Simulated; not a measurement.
Values are calculated unless marked as measured or tabulated.
All-electron atom: W2+ in [Xe] 4f14 5d4. Code: a radial shooting solver on a logarithmic mesh with Libxc functionals. Model: scalar-relativistic Kohn-Sham, B86b exchange with PBE correlation, spin-polarised, spherical densities, point nucleus; open shells are filled with parallel spins first (spin-orbit coupling, left out, can overturn this in heavy ions).

Local quantities along the radius. ELF = 1/(1 + alpha^2) is the electron localisation function; alpha = (tau - tau_W)/tau_unif compares the Pauli kinetic energy density with that of the uniform gas (summed over spins); -r V(r) is the screened charge that the Kohn-Sham potential of spin up presents (atomic units); 4 pi r^2 rho is in e/bohr. tau is taken from the large components.

r (bohr),ELF,alpha,-r V(r),4 pi r^2 rho
0.0006768,1.000,0.02211,73.76,4.207
0.0009173,0.999,0.02285,73.64,6.768
0.001233,0.999,0.02421,73.49,10.62
0.001671,0.999,0.02659,73.28,16.59
0.002247,0.999,0.03037,73.01,25.04
0.003046,0.999,0.03678,72.64,37.05
0.004095,0.998,0.04744,72.15,52.12
0.005549,0.995,0.06734,71.49,70.00
0.007461,0.989,0.1056,70.65,86.88
0.01011,0.964,0.1919,69.53,98.80
0.0137,0.862,0.4000,68.09,100.7
0.01842,0.579,0.8530,66.31,94.09
0.02497,0.340,1.394,64.01,89.89
0.03357,0.424,1.166,61.28,102.2
0.0455,0.681,0.6846,57.90,127.5
0.06117,0.726,0.6138,53.95,135.1
0.0829,0.465,1.074,49.20,113.7
0.1115,0.374,1.294,43.98,106.5
0.1511,0.672,0.6980,38.21,124.1
0.2047,0.642,0.7473,32.07,102.0
0.2752,0.267,1.659,25.92,65.08
0.373,0.581,0.8499,19.91,73.19
0.5015,0.700,0.6547,14.53,67.57
0.6797,0.433,1.145,10.15,35.63
0.9139,0.377,1.285,7.148,19.56
1.239,0.611,0.7984,5.109,12.54
1.665,0.541,0.9205,3.849,6.037
2.257,0.304,1.512,3.115,2.057
3.058,0.114,2.784,2.678,0.5274
4.112,0.019,7.234,2.477,0.08593
5.573,0.001,36.34,2.288,0.005511
7.493,0.000,407.4,2.119,0.0001089

On this mesh the ELF has minima near r = 0.025, 0.097, 0.28, 0.79 bohr, which separate the shells, and maxima near 0.053 (0.74), 0.18 (0.72), 0.43 (0.70), 1.4 (0.61).

Self-consistent cycle (total energy in hartree, residual of the potential): 1: -16120.90656, 2e+01; 2: -16139.35924, 7e+00; 3: -16142.85651, 1e+00; 4: -16142.71138, 1e+00; 5: -16142.92940, 3e-01; 6: -16142.94330, 1e-01; 7: -16142.94433, 6e-02; 8: -16142.94502, 5e-03; 9: -16142.94502, 3e-04; 10: -16142.94503, 2e-04; 11: -16142.94502, 5e-06; 12: -16142.94502, 3e-07; 13: -16142.94502, 8e-08; 14: -16142.94502, 9e-09.

Time and hardware: the run behind this took 0.31 s of wall time on one thread of AMD EPYC 7R43. The host was shared with other jobs, which can slow a run.
